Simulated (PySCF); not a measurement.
C$_{4}$H$_{9}$O$_{2}$, charge -1, singlet, at a GFN2-xTB geometry (a state made from the parent by changing its charge); HF/3-21G (PySCF).

The PySCF input:
```python
from pyscf import gto, scf

mol = gto.M(
    atom='''
C     2.426646   -0.552570   -0.305083
O     1.065414   -0.361209   -0.502036
C     0.393389    0.001569    0.691070
C    -1.140330    0.400465    0.452006
C    -1.743610   -0.743191   -0.438975
O    -1.332773    1.607458    0.036562
H     2.920938    0.361736    0.062492
H     2.865493   -0.832607   -1.265557
H     2.625230   -1.356174    0.426927
H     0.889974    0.873960    1.142484
H     0.464089   -0.840373    1.408856
H    -1.578095    0.195584    1.516670
H    -2.815435   -0.582301   -0.546118
H    -1.281033   -0.702345   -1.421079
H    -1.568859   -1.725110    0.005006
''',
    basis='3-21g',
    charge=-1,
    spin=0,
    verbose=4,
)

mf = scf.RHF(mol)
mf.kernel()
```

The log (banner, timings and long lists left out):

```
PySCF version 2.14.0

[INPUT] verbose = 4
[INPUT] num. atoms = 15
[INPUT] num. electrons = 50
[INPUT] charge = -1
[INPUT] spin (= nelec alpha-beta = 2S) = 0
[INPUT] symmetry False subgroup None
[INPUT] Mole.unit = angstrom
[INPUT] Symbol           X                Y                Z      unit          X                Y                Z       unit  Magmom
[INPUT]  1 C      2.426646000000  -0.552570000000  -0.305083000000 AA    4.585696341271  -1.044205964651  -0.576523315261 Bohr   0.0
[INPUT]  2 O      1.065414000000  -0.361209000000  -0.502036000000 AA    2.013340669277  -0.682586083728  -0.948710544672 Bohr   0.0
[INPUT]  3 C      0.393389000000   0.001569000000   0.691070000000 AA    0.743397470417   0.002964980289   1.305933032903 Bohr   0.0
[INPUT]  4 C     -1.140330000000   0.400465000000   0.452006000000 AA   -2.154911391625   0.756769172474   0.854167546660 Bohr   0.0
[INPUT]  5 C     -1.743610000000  -0.743191000000  -0.438975000000 AA   -3.294945368053  -1.404427448242  -0.829542525531 Bohr   0.0
[INPUT]  6 O     -1.332773000000   1.607458000000   0.036562000000 AA   -2.518575956215   3.037655376741   0.069092166566 Bohr   0.0
[INPUT]  7 H      2.920938000000   0.361736000000   0.062492000000 AA    5.519772846835   0.683581969396   0.118092764976 Bohr   0.0
[INPUT]  8 H      2.865493000000  -0.832607000000  -1.265557000000 AA    5.414996981858  -1.573399199396  -2.391556125026 Bohr   0.0
[INPUT]  9 H      2.625230000000  -1.356174000000   0.426927000000 AA    4.960965713992  -2.562797437256   0.806775105182 Bohr   0.0
[INPUT] 10 H      0.889974000000   0.873960000000   1.142484000000 AA    1.681807117984   1.651545043825   2.158981861698 Bohr   0.0
[INPUT] 11 H      0.464089000000  -0.840373000000   1.408856000000 AA    0.877001107423  -1.588074812479   2.662351988950 Bohr   0.0
[INPUT] 12 H     -1.578095000000   0.195584000000   1.516670000000 AA   -2.982167348546   0.369600194347   2.866090921344 Bohr   0.0
[INPUT] 13 H     -2.815435000000  -0.582301000000  -0.546118000000 AA   -5.320401071515  -1.100389412060  -1.032013451695 Bohr   0.0
[INPUT] 14 H     -1.281033000000  -0.702345000000  -1.421079000000 AA   -2.420801526530  -1.327239694958  -2.685450111371 Bohr   0.0
[INPUT] 15 H     -1.568859000000  -1.725110000000   0.005006000000 AA   -2.964713838059  -3.259985434748   0.009459968980 Bohr   0.0

nuclear repulsion = 250.103853626522
number of shells = 48
number of NR pGTOs = 117
number of NR cGTOs = 72
basis = 3-21g
ecp = {}

******** <class 'pyscf.scf.hf.RHF'> ********
method = RHF
initial guess = minao
damping factor = 0
level_shift factor = 0
DIIS = <class 'pyscf.scf.diis.CDIIS'>
diis_start_cycle = 1
diis_space = 8
diis_damp = 0
SCF conv_tol = 1e-09
SCF conv_tol_grad = None
SCF max_cycles = 50
direct_scf = True
direct_scf_tol = 1e-13
Set gradient conv threshold to 3.16228e-05
Initial guess from minao.
init E= -305.345581654219
  HOMO = -0.263910397717002  LUMO = 0.164390899960309  gap/eV = 11.65467
cycle= 1 E= -304.436863384358  delta_E= 0.909  |g|= 0.912  |ddm|= 3.49
  HOMO = 0.100279724493612  LUMO = 0.36937901221558  gap/eV = 7.32256
cycle= 2 E= -304.555358475935  delta_E= -0.118  |g|= 0.611  |ddm|= 2.11
  HOMO = -0.056144043824232  LUMO = 0.395387349425454  gap/eV = 12.28680
cycle= 3 E= -304.621284120803  delta_E= -0.0659  |g|= 0.0602  |ddm|= 0.93
  HOMO = -0.0661696032745329  LUMO = 0.403793714163056  gap/eV = 12.78835
cycle= 4 E= -304.622598840171  delta_E= -0.00131  |g|= 0.019  |ddm|= 0.105
  HOMO = -0.0658506431106916  LUMO = 0.402762381011056  gap/eV = 12.75161
cycle= 5 E= -304.622715822961  delta_E= -0.000117  |g|= 0.00629  |ddm|= 0.0342
  HOMO = -0.0655265875859032  LUMO = 0.402816594859367  gap/eV = 12.74427
cycle= 6 E= -304.622735540105  delta_E= -1.97e-05  |g|= 0.0019  |ddm|= 0.0187
  HOMO = -0.0658666044670455  LUMO = 0.40298128898601  gap/eV = 12.75800
cycle= 7 E= -304.622737392594  delta_E= -1.85e-06  |g|= 0.000594  |ddm|= 0.00617
  HOMO = -0.0658731516795168  LUMO = 0.402994517599626  gap/eV = 12.75854
cycle= 8 E= -304.622737557327  delta_E= -1.65e-07  |g|= 9.37e-05  |ddm|= 0.0017
  HOMO = -0.0658967328226003  LUMO = 0.402997226379045  gap/eV = 12.75925
cycle= 9 E= -304.622737563251  delta_E= -5.92e-09  |g|= 2.15e-05  |ddm|= 0.000373
  HOMO = -0.065894038829108  LUMO = 0.402998516319574  gap/eV = 12.75922
cycle= 10 E= -304.622737563537  delta_E= -2.86e-10  |g|= 7.25e-06  |ddm|= 7.17e-05
  HOMO = -0.065895280793149  LUMO = 0.402997478676005  gap/eV = 12.75922
Extra cycle  E= -304.622737563563  delta_E= -2.61e-11  |g|= 3.1e-06  |ddm|= 1.82e-05
converged SCF energy = -304.622737563563
```
